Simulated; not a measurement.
The numbers below are computed, except where a source is named.
Species: At III. Configuration: [Hg] 6p3.

Level of theory: Dirac Kohn-Sham, PBE, spin-unpolarised, spherical densities, point nucleus; open shells are shared between the two j in proportion to 2j + 1; speed of light set to 274.072 atomic units (2 times the physical value, a model run) (a radial shooting solver on a logarithmic mesh with Libxc functionals).

Energy parts (Ry):
part                        energy
total                  -43241.8672
kinetic                 44704.9855
electron-nucleus      -104034.3217
Hartree                 16867.2964
exchange-correlation     -779.8275

Orbitals (lengths in bohr, moments of r in powers of bohr; r(max) is where P^2 peaks):
| orbital | occ. | eigenvalue (Ry) | r(max) | <r> |
|---|---|---|---|---|
| 1s1/2 | 2 | -6423.386 | 0.01124 | 0.01722 |
| 2s1/2 | 2 | -1108.831 | 0.06186 | 0.07213 |
| 2p1/2 | 2 | -1068.806 | 0.04734 | 0.06049 |
| 2p3/2 | 4 | -1030.120 | 0.04916 | 0.06263 |
| 3s1/2 | 2 | -270.4873 | 0.1694 | 0.1822 |
| 3p1/2 | 2 | -251.5130 | 0.1587 | 0.1730 |
| 3p3/2 | 4 | -242.9079 | 0.1623 | 0.1768 |
| 3d3/2 | 4 | -208.4886 | 0.1267 | 0.1536 |
| 3d5/2 | 6 | -206.2651 | 0.1278 | 0.1549 |
| 4s1/2 | 2 | -63.86392 | 0.3750 | 0.3964 |
| 4p1/2 | 2 | -55.42690 | 0.3726 | 0.3976 |
| 4p3/2 | 4 | -53.30484 | 0.3799 | 0.4055 |
| 4d3/2 | 4 | -38.11729 | 0.3696 | 0.4069 |
| 4d5/2 | 6 | -37.62790 | 0.3719 | 0.4095 |
| 4f5/2 | 6 | -17.11716 | 0.3238 | 0.4106 |
| 4f7/2 | 8 | -16.99174 | 0.3249 | 0.4120 |
| 5s1/2 | 2 | -12.84647 | 0.8014 | 0.8592 |
| 5p1/2 | 2 | -9.86197 | 0.8361 | 0.9107 |
| 5p3/2 | 4 | -9.43070 | 0.8528 | 0.9299 |
| 5d3/2 | 4 | -4.61147 | 0.9565 | 1.101 |
| 5d5/2 | 6 | -4.53864 | 0.9630 | 1.109 |
| 6s1/2 | 2 | -2.42704 | 1.850 | 2.055 |
| 6p1/2 | 1 | -1.72159 | 2.092 | 2.366 |
| 6p3/2 | 2 | -1.66625 | 2.140 | 2.419 |

The highest occupied level is 6p3/2 at -22.671 eV. The density falls to 0.001 e/bohr^3 at r = 4.11 bohr.

Run time: the calculation behind this took 0.2 s of wall time on one thread (processor not recorded).
